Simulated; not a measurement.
Consider the ligand exchange at the Si–Br bond: `C[SiH](Cl)Br` + NH₃ → `C[SiH](N)Cl` + HBr.

Isolated molecules relaxed with PBE0-D4/def2-TZVP; ΔE leaves out vibrations. CCSD(T)/CBS adds triple-zeta CCSD(T) − MP2 to the extrapolated MP2 energy (def2 sets, frozen cores). This one scheme is used for every species. For Br outer-core shells are correlated without core-valence functions, which leaves a few kJ/mol of doubt a bond. Scalar relativity is left out up to krypton. Each species was taken in one conformer, which may not be the lowest.

```tsv
species	HF/def2-SVP energy (Eh)
`C[SiH](Cl)Br`	-3360.58101
NH₃	-56.14875
`C[SiH](N)Cl`	-844.03493
HBr	-2572.68493
```

Task: Work out ΔE.

Result: ΔE = (-844.03493) + (-2572.68493) − (-3360.58101) − (-56.14875) = 0.00990 Eh = +26.0 kJ/mol. CCSD(T)/CBS gives +37.2 kJ/mol.

Largest T1 diagnostic among the species: 0.009.

At CCSD(T), def2-SVP lies −10.3 kJ/mol from the extrapolated value and def2-TZVPP −5.6 kJ/mol. Leaving LDA and LC-ωPBE aside and taking each functional with its dispersion term where it has one, the values, not all of them listed here, spread over 11.2 kJ/mol, from CAM-B3LYP-D4 to HSE06-D4. LDA lies −8.6 kJ/mol from PBE without D4.

Wall times of runs on species here (2 to 10 atoms): LC-wPBE/def2-TZVPP single point (2 runs), 0.55 to 0.75 s each on 2 threads; PBE0-D4/def2-TZVP vibrational analysis (4 runs), 3.5 to 95 s each on 2 to 4 threads, plus one NVIDIA H100 GPU for one of the runs. They ran on AMD EPYC 7R13 or Intel Xeon Platinum 8488C. The hosts and some GPUs were shared with other jobs. The program was a development build.
